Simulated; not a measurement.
Family: M6O4(OH)4(carboxylate)12 resist clusters. Isolated molecules, 0 K electronic values unless said otherwise. Each species was relaxed from one start; no search for lower structures was made at this level. Multiplicities of some members were assumed. In the def2 sets, heavy atoms carry core potentials.

Calculation: PBE-D3(BJ)/def2-SVP run with an electronic-structure code.

```tsv
species	vertical ionisation energy (Delta-SCF) (eV)	HOMO (eV)	HOMO–LUMO gap (eV)
Zr, acetate	7.36	(withheld)	4.06
Zr, acrylate	7.32	-5.96	3.33
Zr, trifluoroacetate	9.26	-7.86	3.84
Hf, acetate	7.36	(withheld)	4.18
Hf, acrylate (Hf6O4(OH)4(CH2=CHCO2)12)	7.31	-5.94	3.35
Hf, trifluoroacetate (Hf6O4(OH)4(CF3CO2)12)	9.26	(withheld)	(withheld)
```

**Question.** Complete the blanks.

**Answer.** 
- Zr, acetate, HOMO (eV): -5.92
- Hf, acetate, HOMO (eV): -5.90
- Hf, trifluoroacetate (Hf6O4(OH)4(CF3CO2)12), HOMO (eV): -7.85
- Hf, trifluoroacetate (Hf6O4(OH)4(CF3CO2)12), HOMO–LUMO gap (eV): 3.95
